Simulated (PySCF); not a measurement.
**A survey of 31P NMR shifts**

Theoretical values (PySCF): shielding tensors at PBE0/pcSseg-1 (GIAO), geometry: GFN2-xTB. One computed conformer, non-relativistic Hamiltonian, rapidly exchanging positions averaged, isolated molecule.

Shieldings were converted by a linear fit to measured shifts: 31P (scatter 18.1 ppm rms vs H3PO4, solution or neat liquid). Occasional misses reach two or three times the rms, and more in compound classes unlike the fitted ones.

**Question.** Give the 31P shifts of `CC[C@@H](C)p1[pH][pH]1`, `C[P@@](=S)(CP)n1cccc1`.

**Answer.** 
| compound | environment | δ (ppm) |
| --- | --- | --- |
| [CH3:1][CH2:2][C@@H:3]([CH3:4])[p:5]1[pH:6][pH:7]1 | P5: ring phosphorus | -155.1 |
| [CH3:1][CH2:2][C@@H:3]([CH3:4])[p:5]1[pH:6][pH:7]1 | P6/7: ring phosphorus (×2) | -248.1 |
| [CH3:1][P@@:2](=[S:3])([CH2:4][PH2:5])[n:6]1[cH:7][cH:8][cH:9][cH:10]1 | P2: phosphorus bonded to 2 C, N, S | 47.5 |
| [CH3:1][P@@:2](=[S:3])([CH2:4][PH2:5])[n:6]1[cH:7][cH:8][cH:9][cH:10]1 | P5: phosphorus bonded to C, 2 H | -161.8 |

**Question.** Match the shifts 158.7, 140.0, 25.0, 2.6 ppm to `O=[PH]1CCSCC1`, `CC(=O)P(C)(C)=S`, `CCn1cpc(C#N)c1`, `Cc1cpc(C#N)n1C`.

**Answer.** 158.7: Cc1cpc(C#N)n1C (phosphorus bonded to 2 C, in a 5-membered ring); 140.0: CCn1cpc(C#N)c1 (phosphorus bonded to 2 C, in a 5-membered ring); 25.0: CC(=O)P(C)(C)=S (phosphorus bonded to 3 C, S); 2.6: O=[PH]1CCSCC1 (phosphorus bonded to 2 C, O, H, in a 6-membered ring).

Time and hardware: 6 timed runs behind this (PBE0/pcSseg-1 NMR shielding; inputs of 16 to 21 atoms) took 25 to 74 s of wall time each (median 40 s), on one thread of Arm Neoverse V1 or Arm Neoverse V2 (where recorded). Some hosts were shared with other jobs, which can slow a run.
